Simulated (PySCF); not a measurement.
## NMR parameters of H2Te3

H2Te3, point group C2.

Geometry (Å), atoms numbered from 1 in this order:
```xyz
5

Te    0.015   -0.699    2.049
Te   -0.215    1.320    0.237
Te    0.108    0.106   -2.177
H     1.673   -0.568    2.199
H    -1.507   -0.269   -2.370
```

GIAO calculations in PySCF 2.14.0 with density-fitted response routines on the PBE0-D3(BJ)/def2-SVP structure: isolated species, scalar relativity only through the core potential, equivalent atoms averaged; basis pcSseg-1 (def2-TZVP on Te).

(1) Give the isotropic shieldings (ppm) with B3LYP, PBE0.

(2) And the chemical shifts, against references computed in the same way?

## Answers

(1) 
```
             atoms                    environment  B3LYP   PBE0
             H4/H5  hydrogen on a Te bonded to Te  27.60  27.35
HOMO–LUMO gap (eV)                              –   3.66   4.07
```

(2) 
```tsv
atoms	nucleus, reference	B3LYP	PBE0
H4/H5	$^{1}$H, TMS	3.78	3.91
```

Te is described by an effective core potential, so it has no shielding of its own here; spin–orbit effects on the atoms bonded to it, which can be large, are absent, and the values of these neighbours are rough.

Wall-clock times with 5 atoms in the input: B3LYP/pcSseg-1 Te:def2-TZVP NMR shielding, 37 s; PBE0/pcSseg-1 Te:def2-TZVP NMR shielding, 52 s. They ran on one thread of AMD EPYC. The times give a sense of scale, and aren't a controlled comparison. The hosts were shared with other jobs, which can slow a run.
